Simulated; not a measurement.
Species: Rf3+. Configuration: [Rn] 5f14 7s1. Method: scalar-relativistic Kohn-Sham, LDA (Slater exchange, Perdew-Wang correlation), spin-unpolarised, spherical densities, finite nucleus; Fermi nuclear charge, rms radius 5.95 fm (estimated from 0.836 A^(1/3) + 0.57 fm); computed with a radial shooting solver on a logarithmic mesh with Libxc functionals.

Unscreened Slater integrals over Kohn-Sham orbitals (cm^-1).

integral,value
"F0(7s,7s)",73534
"F0(7s,5f)",92630
"G3(7s,5f)",5274.9
"F0(7s,6p)",88059
"G1(7s,6p)",10998
"F0(7s,6s)",90783
"G0(7s,6s)",4231.6
"F0(5f,5f)",213530
"F2(5f,5f)",106520
"F4(5f,5f)",69914
"F6(5f,5f)",51497
"F0(5f,6p)",159190
"F2(5f,6p)",66860
"G2(5f,6p)",39168
"G4(5f,6p)",29598
"F0(5f,6s)",187490
"G3(5f,6s)",54907
"F0(6p,6p)",137780
"F2(6p,6p)",75517
"F0(6p,6s)",151690
"G1(6p,6s)",91167
"F0(6s,6s)",173400

The calculation behind this took 1.6 s (wall time) on one thread (processor not recorded).
